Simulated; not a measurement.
Reactions of CH₄BNO (`BOC=N`).

Calculated with an electronic-structure code (gas phase, PBE0-D4/def2-TZVP geometries, no zero-point term in ΔE). CCSD(T)/CBS is the MP2 limit (def2-TZVPP, def2-QZVPP) plus CCSD(T) − MP2 in def2-TZVPP, frozen cores. This one scheme is used for every species. DFT in def2-TZVPP. For Ge outer-core shells are correlated without core-valence functions, which leaves a few kJ/mol of doubt a bond. Scalar relativity is left out up to krypton. Each species was taken in one conformer, which may not be the lowest.

```
                                                   reaction  PBE-D4 (kJ/mol)  CCSD/CBS(def2) (kJ/mol)  ωB97X-V (kJ/mol)  CCSD(T)/CBS(def2) (kJ/mol)
                          `BOC=N` + `C=N` → `C=NC=N` + `BO`              -28                      -23               -20                         -25
      `BOC=N` + `O[SiH2][GeH3]` → `BO[SiH2][GeH3]` + `N=CO`              -34                      -28               -30                         -29
                `BOC=N` + `C[SiH2]N` → `BN[SiH2]C` + `N=CO`              -40                      -29               -32                         -31
         `BOC=N` + `C[NH][GeH3]` → `B[N](C)[GeH3]` + `N=CO`              -54                      -43               -44                         -46
            `BOC=N` + `C[SiH](F)P` → `BP[SiH](C)F` + `N=CO`               51                       70                67                          66
                        `BOC=N` + `C#CO` → `C#COC=N` + `BO`              -20                      -13               -13                         -16
                        `BOC=N` + `N#CO` → `BOC#N` + `N=CO`              -15                      -14               -14                         -14
`BOC=N` + `Cl[SiH]1N[SiH2]1` → `BN1[SiH2][SiH]1Cl` + `N=CO`              -12                       -2                -4                          -4
                  `BOC=N` + `C#CSC=O` → `BSC=O` + `C#COC=N`               81                       95                88                          94
```

Largest T1 diagnostic: 0.018, for `BSC=O`.

Wall times of runs on species here (4 to 12 atoms): PBE-D4/def2-TZVPP single point (21 runs), 0.5 to 4.6 s each on 2 to 4 threads; wB97X-V/def2-TZVPP single point (21 runs), 1.1 to 14 s each on 2 to 4 threads; CCSD(T)/def2-QZVPP single point (6 runs), 17 s to 9.2 min each on 2 to 4 threads, plus one NVIDIA H100 GPU for 2 of the runs; PBE0-D4/def2-TZVP vibrational analysis (20 runs), 10 s to 3.8 min each on 2 to 4 threads, plus one NVIDIA H100 GPU for one of the runs. They ran on various AMD EPYC and Arm Neoverse processors (where recorded). Some hosts and some GPUs were shared, so the times are rough. The program was a development build.
